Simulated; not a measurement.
# 1,2-elimination

Start structure (CH$_{5}$ClO$_{2}$Si, closed shell), relaxed at PBE0-D4/def2-TZVP:

```
10
angstrom
Si -0.2633 1.0409 0.2001
O 0.6033 -0.3312 0.2101
C 0.1072 -1.6389 0.0192
O 0.7468 2.3081 0.2400
H 1.4303 2.3703 -0.4297
H -1.1681 1.1707 1.3535
Cl -1.4193 1.0549 -1.5037
H -0.4240 -1.7245 -0.9331
H -0.5694 -1.9276 0.8298
H 0.9565 -2.3228 0.0140
```

The step: CH₅ClO₂Si ([CH3][O][SiH]([OH])[Cl]) → SiHClO ([O][SiH][Cl]) + CH₄O ([CH3][OH]) (still joined by a long Si–O bond); bonds formed: O2–H5; bonds broken: O4–H5; bonds weakened to dative contacts: Si1–O2. Program: an electronic-structure code. Basis: def2-TZVPP and def2-QZVPP. Cores are frozen in the correlated methods. Extrapolation: Hartree–Fock as exp(−7.88 √X), correlation as X^−2.97. Energies below are by CCSD(T) at an estimated basis limit (MP2 extrapolated from triple and quadruple zeta, plus CCSD(T) − MP2 in triple zeta).

Task: What are the electronic barrier and the energy of the step, from the start structure to the end structure? (Judge from chemistry; the value comes from the calculation.)

Result: Computed: Barrier 50.56 kcal/mol; step energy 46.31 kcal/mol (uphill); reverse barrier, their difference, 4.24 kcal/mol. Barrier and step energy count from the start structure, the reverse barrier from the end structure.

The saddle point: One imaginary mode of 809i cm⁻¹.
```
  pair  start (Å)  saddle (Å)  end (Å)
 O2–H5       2.90        1.09     0.98
Si1–O2       1.62        1.82     1.89
 O4–H5       0.96        1.51     2.26
```

Zero-point energy (harmonic, PBE0-D4): ZPE is 42.51 kcal/mol at the start and 40.83 kcal/mol at the saddle, so the barrier goes from 50.56 to 48.87 kcal/mol.

No T1 diagnostic of these runs exceeds 0.014.

Labels in which every atom is bracketed show which atoms are joined, not bond orders.

For scale, one of the runs: CCSD(T)/def2-TZVPP, 247 basis functions, launched by `dft run in.yaml --threads 4 --pin off --events-out ev --progress --plain --max-ram 9574MiB`. Hardware: 4 CPU threads of an AMD EPYC, shared host. Wall time 4.7 min; peak host memory 5.1 GiB.
